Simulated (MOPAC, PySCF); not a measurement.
B5H8N5, start 2, neutral singlet in the gas phase. 

Z-matrix (Å, degrees):
```
N
B 1 1.4417
N 2 1.4231 1 118.97
H 3 1.0112 2 118.38 1 -180.00
B 3 1.4286 4 118.76 2 -180.00
N 5 1.4213 3 117.38 4 -180.00
H 6 1.0116 5 118.11 3 180.00
B 6 1.4354 7 119.38 5 -180.00
N 8 1.4354 6 122.72 7 -0.01
H 9 1.0116 8 119.38 6 0.00
B 9 1.4213 10 118.11 8 180.00
N 11 1.4286 9 117.38 10 -180.00
H 12 1.0112 11 118.76 9 -180.00
B 12 1.4231 13 118.38 11 179.99
H 2 1.2087 3 120.45 4 0.01
H 14 1.2087 12 120.45 13 0.00
H 11 1.2097 9 121.26 10 0.00
H 5 1.2097 6 121.26 7 0.00
```
Charge 0, multiplicity 1.

All levels are single points at this geometry (PBE0-D3(BJ)/def2-SVP); Pople sets use spherical d functions. Orbital energies aren't observables, and empty levels follow the basis.

HF/6-31G* in PySCF gives HOMO (eV) = -10.35.

### Question
Estimate the HOMO (eV) from each of these levels: B3LYP-D3(BJ)/def2-TZVP in PySCF; PBE-D3(BJ)/def2-TZVP in PySCF; ωB97X-D3(BJ)/def2-TZVP in PySCF; B3LYP/6-31G* in PySCF; PBE/6-31G* in PySCF; AM1 in MOPAC; PM6 in MOPAC; PM7 in MOPAC.

### Answer

```csv
level,HOMO (eV)
B3LYP-D3(BJ)/def2-TZVP in PySCF,-7.32
PBE-D3(BJ)/def2-TZVP in PySCF,-6.35
ωB97X-D3(BJ)/def2-TZVP in PySCF,-9.95
B3LYP/6-31G* in PySCF,-6.96
PBE/6-31G* in PySCF,-5.99
AM1 in MOPAC,-9.72
PM6 in MOPAC,-9.50
PM7 in MOPAC,-9.42
```
